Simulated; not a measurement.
Results of a calculation; reference values are marked as such.
The gadolinium ion Gd+, 63 electrons, occupied as [Xe] 4f7 5d1 6s1.

Level of theory: Dirac Kohn-Sham, exchange-only B88, spin-unpolarised, spherical densities, point nucleus; open shells are shared between the two j in proportion to 2j + 1 (a radial shooting solver on a logarithmic mesh with Libxc functionals).

Energy parts (eV):
total: -306872.59
kinetic: 334788.58
electron-nucleus: -753651.43
Hartree: 118714.73
exchange: -6724.47

Orbitals (lengths in bohr, moments of r in powers of bohr; r(max) is where P^2 peaks; r(90%) holds 90 % of the orbital's charge):
| orbital | occ. | eigenvalue (eV) | r(90%) | r(max) | <1/r> |
|---|---|---|---|---|---|
| 1s1/2 | 2 | -50063.36 | 0.0396 | 0.01391 | 71.68 |
| 2s1/2 | 2 | -8266.288 | 0.144 | 0.07916 | 17.10 |
| 2p1/2 | 2 | -7849.382 | 0.128 | 0.05980 | 17.08 |
| 2p3/2 | 4 | -7153.236 | 0.137 | 0.06563 | 15.09 |
| 3s1/2 | 2 | -1836.351 | 0.358 | 0.2245 | 6.231 |
| 3p1/2 | 2 | -1655.761 | 0.351 | 0.2117 | 6.146 |
| 3p3/2 | 4 | -1512.979 | 0.369 | 0.2240 | 5.643 |
| 3d3/2 | 4 | -1201.208 | 0.341 | 0.1780 | 5.521 |
| 3d5/2 | 6 | -1170.100 | 0.347 | 0.1814 | 5.396 |
| 4s1/2 | 2 | -373.8729 | 0.794 | 0.5159 | 2.606 |
| 4p1/2 | 2 | -303.5910 | 0.822 | 0.5202 | 2.499 |
| 4p3/2 | 4 | -271.7741 | 0.864 | 0.5463 | 2.328 |
| 4d3/2 | 4 | -156.0201 | 0.947 | 0.5540 | 2.110 |
| 4d5/2 | 6 | -150.2686 | 0.962 | 0.5625 | 2.068 |
| 5s1/2 | 2 | -54.9090 | 1.92 | 1.196 | 1.001 |
| 5p1/2 | 2 | -35.5874 | 2.19 | 1.303 | 0.8826 |
| 5p3/2 | 4 | -31.2329 | 2.34 | 1.380 | 0.8211 |
| 4f5/2 | 3 | -14.2939 | 1.47 | 0.5640 | 1.531 |
| 4f7/2 | 4 | -13.5387 | 1.50 | 0.5689 | 1.512 |
| 6s1/2 | 1 | -8.6971 | 5.40 | 3.237 | 0.3396 |
| 5d3/2 | 0.4 | -7.7609 | 4.11 | 1.921 | 0.5076 |
| 5d5/2 | 0.6 | -7.4625 | 4.23 | 1.970 | 0.4933 |
| 6p1/2 | 0 | -5.5372 | 6.82 | 4.000 | 0.2692 |
| 6p3/2 | 0 | -5.1673 | 7.19 | 4.239 | 0.2546 |

The highest occupied level is 5d5/2 at -7.463 eV. The density falls to 0.001 e/bohr^3 at r = 4.63 bohr. Summed over all electrons, <r^2> = 60.27 bohr^2, which gives a Langevin (diamagnetic) susceptibility term of -47.7 x 10^-6 cm^3/mol.

Run time: the calculation behind this needed 0.28 s of wall time on one thread (processor not recorded).
